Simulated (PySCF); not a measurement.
Compound: W(CO)6, C₆O₆W (singlet state).
Bonds: W1–C2, W1–C4, W1–C6, W1–C8, W1–C10, W1–C12, C2–O3, C4–O5, C6–O7, C8–O9, C10–O11, C12–O13.

The calculation used PBE0-D3(BJ)/def2-SVP geometry optimisation, gas phase, def2 core potentials past Kr (PySCF 2.14.0).

Task: List the bond lengths and angles at this level.

Result: 
```tsv
bond	length (bohr)
W1–C2 and 5 like bonds	3.916
C2–O3 and 5 like bonds	2.158
```

Bonds in one row agree within 0.02 bohr and their mean is given. A selection of angles:
```tsv
angle	degrees
C2–W1–C4	179.9
C2–W1–C6	90.0
W1–C2–O3	179.8
```

All 6 C–W bonds measure 2.072 to 2.073 Å. W1 (tungsten bonded to 6 C) is octahedral (the three widest angles are 180.0°, 180.0° and 179.9°, the others run from 89.8° to 90.1°). All 6 C–O bonds measure 1.142 Å.

Point group: Oh (tolerance 0.08 Å). Stationary, but not proved a minimum.

Time: 4.9 min of wall time; peak memory 1.0 GiB. Hardware: Intel Xeon Platinum 8259CL at 2.50 GHz, one thread, shared host with 96 logical CPUs at a one-minute load of 45. That covers the optimisation of the geometry.
